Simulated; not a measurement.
A set of 12 reactions (atomization), with CCSD(T)/CBS values in kJ/mol:

```
                                           reaction       ΔE
       `C[B]1[O][AlH]1` → Al• + B• + C• + 4 H• + O•   2976.5
  `[Br][Al]1[CH2][S]1` → Al• + Br• + C• + 2 H• + S•   1977.8
       `C[SiH2]C(O)F` → 2 C• + F• + 7 H• + O• + Si•   4348.8
       `C[SiH2]C(F)S` → 2 C• + F• + 7 H• + S• + Si•   4158.7
`N=C(F)S[SiH2]N` → C• + F• + 5 H• + 2 N• + S• + Si•   3928.3
       `C[S][GeH2][OH]` → C• + Ge• + 6 H• + O• + S•   3328.9
                  `CB(C)CS` → B• + 3 C• + 9 H• + S•   5267.7
                        `O[AsH2]` → As• + 3 H• + O•   1385.1
                   `CC(C)Cc1ccccc1` → 10 C• + 14 H•  10651.0
  `[NH2][SnH]([OH])[F]` → F• + 4 H• + N• + O• + Sn•   2586.6
                       `CCCCNC` → 5 C• + 13 H• + N•   7340.9
            `NB1CC1=O` → B• + 2 C• + 4 H• + N• + O•   3717.8
```

Program: an electronic-structure code. Geometries: PBE0-D4/def2-TZVP. ΔE: electronic, gas phase. CBS: MP2 limit from def2 TZ/QZ plus the TZ coupled-cluster correction, frozen cores. This one scheme is used for every species, atoms too. DFT in def2-TZVPP. B3LYP here is the variant with VWN-RPA as its local correlation; programs differ in this. No spin–orbit coupling; open shells (•) take unrestricted orbitals. Spin–orbit coupling would lower the free atoms: a little for Al, B, C, F, O, S, Si; clearly for Br, Ge; strongly for Sn. def2 core potentials past Kr. Bonds to As, Br, Ge, Sn are less sure, by a few kJ/mol each and by 10 to 20 or more in all where they break to atoms, as the def2 sets lack core-valence functions. Scalar relativity is left out up to krypton. One conformer a species, not always the lowest. Close contacts that the SMILES don't draw, and that count in the energies: S···B 2.35 Å in `CB(C)CS`.

Q: Give the mean, mean absolute and largest difference (level minus CCSD(T)/CBS, kJ/mol) for: PBE-D4, PBE0-D4, B3LYP-D4, ωB97X-V, ωB97M-V, B2PLYP, PBE, r2SCAN, PBE0, MP2/def2-TZVPP, SCS-MP2/def2-TZVPP, SCS-MP2/def2-QZVPP, HF/CBS(def2), CCSD/CBS(def2). (Estimate.)

A: the program gave:
| level | mean | mean absolute | largest |
| --- | --- | --- | --- |
| PBE-D4 | 98.9 | 98.9 | 317.8 |
| PBE0-D4 | 17.7 | 43.8 | 164.7 |
| B3LYP-D4 | 0.6 | 23.5 | -49.1 |
| ωB97X-V | 14.6 | 17.5 | 39.4 |
| ωB97M-V | 15.7 | 24.6 | 49.0 |
| B2PLYP | -45.4 | 45.4 | -70.6 |
| PBE | 75.2 | 75.3 | 253.3 |
| r2SCAN | 10.6 | 24.2 | 59.7 |
| PBE0 | -2.4 | 38.8 | 109.8 |
| MP2/def2-TZVPP | -42.8 | 43.8 | -107.8 |
| SCS-MP2/def2-TZVPP | -65.4 | 65.4 | -120.3 |
| SCS-MP2/def2-QZVPP | 9.2 | 11.1 | 36.5 |
| HF/CBS(def2) | -1188.3 | 1188.3 | -2609.0 |
| CCSD/CBS(def2) | -67.9 | 67.9 | -164.3 |

The largest T1 diagnostic in the set is 0.018, for Al• (customary mark 0.045).

CCSD(T)/CBS is a level of theory with its own doubt, and the functionals carry their triple-zeta basis error, so these figures describe this set and don't rank the functionals.

Wall times of runs on species here (5 to 24 atoms): PBE-D4/def2-TZVPP single point (12 runs), 1.1 to 7 s each on 2 to 4 threads, plus one NVIDIA H100 GPU for 2 of the runs; B3LYP-D4/def2-TZVPP single point (12 runs), 1.5 to 8 s each on 2 to 4 threads, plus one NVIDIA H100 GPU for 2 of the runs; B97M-V/def2-TZVPP single point (8 runs), 3.9 to 17 s each on 2 to 4 threads, plus one NVIDIA H100 GPU for one of the runs; wB97M-V/def2-TZVPP single point (12 runs), 3.5 to 20 s each on 2 to 4 threads, plus one NVIDIA H100 GPU for 2 of the runs; PBE0-D4/def2-TZVP relaxation (12 runs), 8 s to 5.6 min each on 2 to 4 threads, plus one NVIDIA H100 GPU for 2 of the runs; PBE0-D4/def2-TZVP vibrational analysis (7 runs), 28 s to 6.3 min each on 2 to 4 threads. They ran on various AMD EPYC, Arm Neoverse and Intel Xeon processors (where recorded). Some hosts and some GPUs were shared, so the times are rough. The program was a development build.
